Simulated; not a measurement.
Harmonic frequencies (cm⁻¹) at PBE0-D4/def2-TZVP from the program: 139, 212, 364, 399, 508, 548, 657, 696, 826, 894, 972, 1619, 2208, 2222, 2719.

(1) Which molecule is it?
A. `O/C(F)=N/[SiH3]`
B. `B1OBSP1`
C. `FB1B[SiH2]1`
D. `N#[C][AlH][OH]`

Results:

(1) C.

Wall times of runs on species here: PBE0-D4/def2-TZVP vibrational analysis (4 runs), 68 s to 3 min each. They ran on 2 threads of various AMD EPYC, Arm Neoverse and Intel Xeon processors. Shared hosts; development build.
